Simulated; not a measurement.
Values are calculated unless marked as measured or tabulated.
Spin polarisation of the 6p3 shell in At2+. Start: [Hg] 6p(up 1.5, down 1.5); electrons of 6p are moved from spin down to spin up, other shells keep equal spins. Level of theory: scalar-relativistic Kohn-Sham, SCAN, spin-polarised, spherical densities, finite nucleus; meta-GGA in the generalised Kohn-Sham scheme; Fermi nuclear charge, rms radius of each element as measured or else 0.836 A^(1/3) + 0.57 fm (a radial shooting solver on a logarithmic mesh with Libxc functionals).

moment (Bohr magnetons)  E - E(0) (eV)  e(6p up) (eV)  e(6p down) (eV)  6s down minus up (eV)  5d down minus up (eV)  5p down minus up (eV)
0                                0.000        -23.244          -23.244                 0.000                  0.000                  0.000
0.75                            -0.176        -23.710          -22.867                  0.805                  0.058                 -0.012
1.5                             -0.610        -24.044          -22.576                  1.263                  0.144                 -0.032
2.25                            -1.301        -24.332          -22.058                  1.850                  0.232                 -0.055

At moment 2.25 the spin-polarisation energy is -1.301 eV and the 6p exchange splitting 2.274 eV, that is 1.010 eV per Bohr magneton; E = -I m^2/4 would give I = 1.028 eV.

Timing: 5 timed runs behind this took 0.32 to 0.43 s of wall time each (median 0.41 s), on one thread (processor not recorded).
